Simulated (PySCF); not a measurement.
# No⁶⁸⁺ (nobelium, charge +68) across methods

[Ar] 3d10 4s2 4p4, high-spin 3P determinant. Computed with PySCF 2.14 in an uncontracted even-tempered set (17 s from 11 bohr⁻², ratio 2.5; 14 p from 15 bohr⁻², ratio 2.5; 7 d from 26 bohr⁻², ratio 2.5; 4 f from 72 bohr⁻², ratio 2.7; 4 g from 110 bohr⁻², ratio 2.7), with the spin-free X2C one-electron Hamiltonian (Gaussian nucleus).

```csv
method,E (hartree),mean ε 4s β (eV),mean ε 4p α (eV),mean ε 4p β (eV),Σ⟨r²⟩ (bohr²),⟨S²⟩
BLYP,-32439.31,-5709.9,-5142.4,-5128.1,0.7941,2.000
PBE,-32437.27,-5709.5,-5142.1,-5127.9,0.7941,2.000
TPSS,-32435.93,-5709.1,-5143.2,-5128.4,0.7944,2.000
r2SCAN,-32435.80,-5709.9,-5146.1,-5130.1,0.7946,2.000
PBE0,-32435.93,-5720.5,-5153.3,-5138.1,0.7943,2.000
UHF,-32429.97240,-5751.6,-5185.1,-5167.0,0.7947,2.000
```

(1) Estimate the same row for LDA.

Spin-orbit coupling is strong in this species (close to jj coupling), so the high-spin LS determinant is a model state, not a physical level.

Answers

(1) E (hartree) = -32415.44; mean ε 4s β (eV) = -5708.8; mean ε 4p α (eV) = -5141.7; mean ε 4p β (eV) = -5127.7; Σ⟨r²⟩ (bohr²) = 0.7945; ⟨S²⟩ = 2.000.
